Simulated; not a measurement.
Program: an electronic-structure code. Geometries: PBE0-D4/def2-TZVP. ΔE: electronic, gas phase. CBS: MP2 limit from def2 TZ/QZ plus the TZ coupled-cluster correction, frozen cores. DFT in def2-TZVPP. def2 core potentials past Kr. For I outer-core shells are correlated without core-valence functions, which leaves a few kJ/mol of doubt a bond. One conformer a species, not always the lowest.

Consider the formal exchange of groups at the Si–C bond: `N=C([SiH3])I` + `N=CCF` → `N=CC(F)[SiH3]` + `N=CI`.

`N=C([SiH3])I`:

Cartesian coordinates in Å:
```
N -0.722 -1.565 0.778
C -0.642 -0.604 -0.014
Si 0.634 0.785 -0.155
I -2.172 -0.412 -1.511
H 0.050 -1.567 1.449
H -0.056 2.082 0.031
H 1.265 0.714 -1.493
H 1.643 0.566 0.917
```

`N=CCF`:

Cartesian coordinates in Å:
```
N -0.409 -0.835 1.374
C 0.415 -0.338 0.563
C 0.093 0.418 -0.689
F -1.264 0.519 -0.872
H -1.364 -0.652 1.059
H 1.487 -0.450 0.760
H 0.527 -0.091 -1.558
H 0.516 1.428 -0.637
```

`N=CC(F)[SiH3]`:

Cartesian coordinates in Å:
```
N 0.351 2.058 -0.646
C -0.461 1.307 -0.037
C -0.704 -0.148 -0.281
F -1.931 -0.520 0.262
Si 0.666 -1.215 0.523
H 0.831 1.559 -1.400
H -1.038 1.725 0.794
H -0.740 -0.347 -1.359
H 0.738 -0.896 1.969
H 0.340 -2.648 0.320
H 1.948 -0.875 -0.145
```

`N=CI`:

Z-matrix (Å, degrees):
```
C
N 1 1.245
I 1 2.104 2 121.0
H 1 1.091 2 128.0 3 180.0
H 2 1.021 1 111.4 3 180.0
```

```tsv
level	ΔE (kJ/mol)	difference from CCSD(T)/CBS
revPBE-D4	26.5	-3.7
BLYP-D4	28.1	-2.1
PBE0-D4	28.1	-2.1
ωB97M-V	25.6	-4.6
PBE-QIDH	29.6	-0.6
r2SCAN	28.9	-1.3
LC-ωPBE	23.3	-6.9
RPA@PBE/def2-TZVPP	27.7	-2.5
CCSD(T)/def2-SVP	30.5	0.3
SCS-MP2/def2-TZVPP	30.3	0.1
CCSD(T)/CBS	30.2	0
```

Largest T1 diagnostic among the species: 0.013.

Leaving LDA and LC-ωPBE aside and taking each functional with its dispersion term where it has one, the values, not all of them listed here, spread over 5.4 kJ/mol, from ωB97X-V to BHLYP-D4.

CCSD(T)/CBS has its own doubt, a few kJ/mol and more with outer-core shells, so smaller differences from it don't rank the levels.

Wall-clock times of runs on species here (5 to 11 atoms): revPBE-D4/def2-TZVPP single point (4 runs), 1.1 to 1.8 s each; PBE-D4/def2-TZVPP single point (4 runs), 1.3 to 2.2 s each; BHLYP-D4/def2-TZVPP single point (4 runs), 1.4 to 3.4 s each; wB97X-V/def2-TZVPP single point (4 runs), 3.4 to 7 s each; PBE0-D4/def2-TZVP relaxation (4 runs), 11 to 24 s each; PBE0-D4/def2-TZVP vibrational analysis (4 runs), 35 s to 2.4 min each. They ran on 2 to 4 threads of Arm Neoverse V2. The hosts were shared, so the times are rough. The program was a development build.
